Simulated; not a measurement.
Results of a calculation; reference values are marked as such.
Fractional charge and spin in the 7s shell of protactinium: the spin-up occupation runs from 0 to 1 and the spin-down occupation from 0 to 1; the fullest corner is Pa, [Rn] 5f(up 1, down 1) 6d(up 0.5, down 0.5) 7s(up 1, down 1). Code: a radial shooting solver on a logarithmic mesh with Libxc functionals. Model: scalar-relativistic Kohn-Sham, PBE, spin-polarised, spherical densities, finite nucleus; Fermi nuclear charge, rms radius of each element as measured or else 0.836 A^(1/3) + 0.57 fm. Energy (eV) minus the two flat planes that join the four corners (they meet along the diagonal where the two added fractions sum to one electron); zero is where a piecewise linear energy would lie.

down \ up,0,0.25,0.5,0.75,1
0,0.000,-0.490,-0.649,-0.484,0.000
0.25,-0.490,-0.607,-0.401,0.120,-0.437
0.5,-0.649,-0.401,0.160,-0.359,-0.577
0.75,-0.484,0.120,-0.359,-0.540,-0.429
1,0.000,-0.437,-0.577,-0.429,0.000

Corners above the fullest one (they belong to Pa+ and the next ion): (up 1, down 0) 6.421 eV, (up 0, down 1) 6.421 eV, (up 0, down 0) 18.394 eV. With half an added electron in each spin the energy lies 0.160 eV from the planes, and with half an added electron in spin up alone -0.649 eV. The planes are only a guide here: the flat-plane condition holds for ground states with one frontier orbital, while this shell lies below other occupied shells, so the corners above the fullest one are inner-hole states and not the ground states of those ions.

Timing: 15 timed runs behind this took 0.38 to 3.6 s of wall time each (median 0.4 s), on one thread (processor not recorded).
